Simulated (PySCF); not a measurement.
**Computed properties of CH6Cl2Si2, SMILES C[Si]([SiH3])(Cl)Cl**

CH₆Cl₂Si₂, SMILES C[Si](Cl)(Cl)[SiH3]. Geometry: TPSSh-D3(BJ)/def2-SVP. The values are those of a single conformer. All values are computed for the isolated molecule unless a solvent is named; none is compared with measurement here.

**Structure.** The optimised structure has Cs symmetry. All 27 harmonic modes at TPSSh-D3(BJ)/def2-SVP (PySCF) are real, so it is a minimum. With heavy atoms numbered as in [CH3:1][Si:2]([SiH3:3])([Cl:4])[Cl:5], the shortest bond between them is C1–Si2 at 1.868 Å and the longest Si2–Si3 at 2.340 Å.

**Vibrations.** The strongest infrared lines (harmonic, unscaled, degenerate partners summed) lie at 887 cm⁻¹ (158 km/mol, H 86 %, Si 12 %), 799 cm⁻¹ (147 km/mol, H 73 %, C 19 %, Si 9 %), 2254 cm⁻¹ (87 km/mol, H 96 %). The softest mode is at 97 cm⁻¹ and the zero-point energy is 41.4 kcal/mol.

**Electronic structure.** HF/def2-TZVP (PySCF) places the frontier levels at -10.90 and 2.92 eV, a gap of 13.82 eV, and gives a dipole moment of 2.26 D and a mean polarisability of 83.5 bohr³. PBE/def2-TZVP (PySCF) at the same geometry gives -6.91 and -1.21 eV, so its gap is 8.12 eV narrower. An orbital gap is neither the optical nor the fundamental gap.

**Excitations.** TDDFT-M06-2X/def2-SVPD (PySCF) has S1 at 6.63 eV (187 nm, f = 0.043, weak); the most intense of the 10 singlets computed lies at 7.64 eV (f = 0.22). T1 (TDA) is at 6.06 eV. TDDFT-PBE/def2-SVPD (PySCF) puts S1 at 5.97 eV. No vertical singlet excitation falls in the visible range (under 3.1 eV).

**NMR.** GIAO shifts at HF/pcSseg-1 (PySCF) (non-relativistic, atoms alike by connectivity averaged): ¹³C at 9.9 ppm against TMS; ¹H from 1.1 to 3.7 ppm against TMS; ²⁹Si from -86.1 to 43.6 ppm against TMS. Without spin–orbit terms, shifts of atoms bonded to Cl or Br come out too high.
